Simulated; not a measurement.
Reactions of FH₃O₂SSi, SMILES `O[Si](O)(F)S`.

Computed with an electronic-structure code on PBE0-D4/def2-TZVP structures; ΔE is electronic, products minus reactants. CCSD(T)/CBS adds triple-zeta CCSD(T) − MP2 to the extrapolated MP2 energy (def2 sets, frozen cores). This one scheme is used for every species. DFT in def2-TZVPP. No spin–orbit coupling; open shells (•) take unrestricted orbitals. Elements past krypton have def2 core potentials. For Te outer-core shells are correlated without core-valence functions, which leaves a few kJ/mol of doubt a bond. Each species was taken in one conformer, which may not be the lowest.

```csv
reaction,CCSD(T)/CBS(def2) (kcal/mol)
`O[Si](O)(F)S` → `OO` + `F[Si]S`,171.9
`O[Si](O)(F)S` → `OF` + `O[Si]S`,200.0
`O[Si](O)(F)S` → `[SH]`• + `O[Si](O)F`•,99.9
`O[Si](O)(F)S` + H₂Te → `O[Si](O)(S)[TeH]` + H–F,21.4
`O[Si](O)(F)S` + `C=C` → `C=C[Si](O)(O)S` + H–F,34.0
`O[Si](O)(F)S` + NH₃ → `N[Si](O)(O)S` + H–F,?
`O[Si](O)(F)S` + CH₃SH → `CS[Si](O)(O)F` + H₂S,-0.5
`O[Si](O)(F)S` + H₂O → `O[Si](O)(O)S` + H–F,9.0
`O[Si](O)(F)S` + CH₄ → `C[Si](O)(O)S` + H–F,?
`O[Si](O)(F)S` + H₂ → `O[SiH](O)F` + H₂S,?
```

(1) Fill in the missing values. (An estimate is asked.)

Largest T1 diagnostic: 0.015, for `F[Si]S`.

## Answers

(1) The program gave: `O[Si](O)(F)S` + NH₃ → `N[Si](O)(O)S` + H–F: +18.9 kcal/mol; `O[Si](O)(F)S` + CH₄ → `C[Si](O)(O)S` + H–F: +35.2 kcal/mol; `O[Si](O)(F)S` + H₂ → `O[SiH](O)F` + H₂S: +9.0 kcal/mol.

Wall times of runs on species here (2 to 12 atoms): PBE0-D4/def2-TZVPP single point (23 runs), 0.05 to 5 s each on 2 to 4 threads, plus one NVIDIA H100 GPU for one of the runs; PBE0-D4/def2-TZVP vibrational analysis (22 runs), 0.15 s to 3.8 min each on 2 to 4 threads. They ran on various AMD EPYC, Arm Neoverse and Intel Xeon processors (where recorded). Some hosts and some GPUs were shared, and the program was a development build.
